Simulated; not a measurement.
Program: an electronic-structure code.

input.yaml

```yaml
accuracy: low
crystal:
  lattice:
    - [8.051748, 0.0, 0.0]
    - [0.0, 8.051748, 0.0]
    - [0.0, 0.0, 8.051748]
  atoms:
    - { symbol: C, position: [0.27320992, 0.59428941, 0.7490695] }
    - { symbol: C, position: [0.39864159, 0.46407461, 0.74280262] }
    - { symbol: "N", position: [0.47883416, 0.34060461, 0.73738197] }
    - { symbol: H, position: [0.32992829, 0.71875866, 0.78629609] }
    - { symbol: H, position: [0.21624064, 0.60535261, 0.63076015] }
    - { symbol: H, position: [0.18227029, 0.55093235, 0.84116811] }
    - { symbol: C, position: [0.20197865, 0.85833844, 0.30347649] }
    - { symbol: C, position: [0.13884699, 0.9012104, 0.46720696] }
    - { symbol: "N", position: [0.09113418, 0.92525595, 0.60179425] }
    - { symbol: H, position: [0.11619533, 0.90604759, 0.20770534] }
    - { symbol: H, position: [0.32849575, 0.9001043, 0.27032152] }
    - { symbol: H, position: [0.19623921, 0.72432906, 0.28552834] }
    - { symbol: C, position: [0.78235831, 0.34642905, 0.47819344] }
    - { symbol: C, position: [0.94125118, 0.39584114, 0.40564899] }
    - { symbol: "N", position: [1.07869007, 0.43596463, 0.37276713] }
    - { symbol: H, position: [0.68068482, 0.43185236, 0.45497443] }
    - { symbol: H, position: [0.7496204, 0.21806805, 0.4378846] }
    - { symbol: H, position: [0.79845077, 0.34598206, 0.61621687] }
    - { symbol: C, position: [0.68252143, 0.97082837, 0.81031415] }
    - { symbol: C, position: [0.81925638, 0.90242594, 0.90318719] }
    - { symbol: "N", position: [0.91404445, 0.82545917, 0.97987366] }
    - { symbol: H, position: [0.70780581, 1.07984139, 0.73145502] }
    - { symbol: H, position: [0.64539972, 0.87496576, 0.72721211] }
    - { symbol: H, position: [0.58463215, 1.02030319, 0.89755525] }
    - { symbol: C, position: [0.19288732, 0.2070131, 0.04035798] }
    - { symbol: C, position: [0.36541929, 0.16243175, 0.07826334] }
    - { symbol: "N", position: [0.49938573, 0.12719787, 0.11277513] }
    - { symbol: H, position: [0.15052361, 0.12857782, -0.06896243] }
    - { symbol: H, position: [0.13084202, 0.19100436, 0.15872725] }
    - { symbol: H, position: [0.19029797, 0.33998223, 0.0062395] }
    - { symbol: C, position: [0.65937215, 0.51446596, 0.10678953] }
    - { symbol: C, position: [0.64996802, 0.63914204, 0.22906747] }
    - { symbol: "N", position: [0.58875362, 0.71021407, 0.34152] }
    - { symbol: H, position: [0.78803543, 0.51681119, 0.06395033] }
    - { symbol: H, position: [0.62868125, 0.38948046, 0.166101] }
    - { symbol: H, position: [0.58166394, 0.5458965, 0.00260595] }
basis:
  ecutwfc: 420.0
kpoints:
  mp_grid: { grid: [1, 1, 1] }
hamiltonian:
  xc: pbe
scf:
  occupations: { method: fermi_dirac, width: 0.02 }
  lower_state_search: "off"
  max_iter: 3
md:
  timestep: 0.5
  n_steps: 25
  ensemble: nve
  temperature: 300.0
  initial_velocities: maxwell_boltzmann
  seed: 701955
```

Command:

```bash
$ dft run input.yaml --threads 1 --pin off --max-ram 3072MiB --backend cpu --events-out ev --progress --plain --runs-dir out
```

Task: Does this input run?

Result: The calculation stopped without meeting its thresholds.

```
[...]
Error: did not converge after 3 iterations: dr2 = 1.40e-2 (threshold 3.60e-8), under the density mixer `msr1`, which `scf.mixing.algorithm: auto` chose by the deck's other keys (type `scf.mixing.algorithm: msr1` to keep it); raise `scf.max_iter`, which need not help a stalled SCF, or adjust the mixing (`scf.mixing`) or, under a smearing, its width (`scf.occupations.width`, in either direction: another width is another result); this run sums exchange and correlation on more points than the dense …
```

Time and hardware: the run behind this (36 atoms in its input, 3 SCF iterations) lasted 2.2 s of wall time on one thread of Arm Neoverse V2, with a peak memory of 0.42 GiB. The host was shared with other jobs. The program was a development build.
